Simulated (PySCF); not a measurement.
CH10GeOSi2

The system: CH10GeOSi2, a small molecule; neutral, singlet. The structure, one conformer, was relaxed in the gas phase by PBE0-D3(BJ)/def2-SVP. No frequency run checks that it is a minimum.

SMILES: [CH3][GeH]([SiH3])[O][SiH3]

```xyz
15

Ge    0.187   -0.389    0.979
Si   -1.770    0.984    0.900
O     1.479    0.429    0.043
Si    1.586    1.145   -1.442
C    -0.099   -2.140    0.174
H     0.772   -0.523    2.398
H    -1.479    2.364    1.391
H    -2.836    0.375    1.754
H    -2.269    1.056   -0.508
H     0.581    2.248   -1.579
H     1.333    0.162   -2.544
H     2.956    1.709   -1.605
H    -0.480   -2.035   -0.852
H     0.853   -2.691    0.143
H    -0.824   -2.721    0.762
```
(Å; atoms numbered from 1)

Shieldings: GIAO PBE0/pcSseg-1. Shifts are against computed references at the same level: C TMS (σ 184.4 ppm), H TMS (σ 31.27 ppm), Si TMS (σ 352.0 ppm). Core levels by delta-SCF with SCAN, pcX-2 on the ionised atom and pcseg-1 elsewhere, spin-free X2C (2p3/2 is the spin-free 2p value less a third of a first-order spin-orbit splitting); from the vacuum level, for chosen atoms.

Problem. Give the shieldings and core levels atom by atom.

Solution. 
```
      atoms               bonded to  σ (ppm)  δ (ppm)  core level (eV)
        Ge1  1 C + 1 O + 1 Si + 1 H   1301.7        -                -
        Si2              1 Ge + 3 H    455.8   -103.8     2p3/2 106.60
         O3             1 Ge + 1 Si    328.6        -        1s 536.99
        Si4               1 O + 3 H    390.2    -38.2     2p3/2 107.11
         C5              1 Ge + 3 H    182.5      1.9        1s 290.32
         H6                    1 Ge    25.80     5.47                -
   H7 H8 H9                    1 Si    27.60     3.67                -
H10 H11 H12                    1 Si    26.31     4.95                -
H13 H14 H15                     1 C    30.64     0.63                -
```

Values are those of this one static structure, with the three H of a rotating XH3 group averaged; atoms that internal rotation interchanges would show their mean in an NMR spectrum.

Problem. Which of Si2, Si4 holds its core electrons tightest, and by how much against the loosest?

Solution. Si4 (bonded to 1 O + 3 H), by 0.51 eV over Si2 (bonded to 1 Ge + 3 H).

Problem. By CAM-B3LYP/def2-SVPD (TDDFT singlets, Tamm-Dancoff triplets, ionisation by delta-SCF), where does absorption start, and what does vertical ionisation take?

Solution. The lowest singlet lies at 6.38 eV (f 0.016), the strongest of the first 6 at 7.49 eV (f 0.290), the lowest triplet at 5.78 eV; vertical ionisation takes 9.69 eV.

Shieldings and excitations lack spin-orbit coupling, which matters at and next to atoms heavier than Zn.

Timing: 3 timed runs behind this (inputs of 15 atoms) took 20 s to 1.9 min of wall time each, on one thread of Arm Neoverse V2. Among them: PBE0/pcSseg-1 NMR shielding, 20 s; TDDFT CAM-B3LYP/def2-SVPD, 1.9 min. Each time covers all that its run computed. The hosts were shared with other jobs.
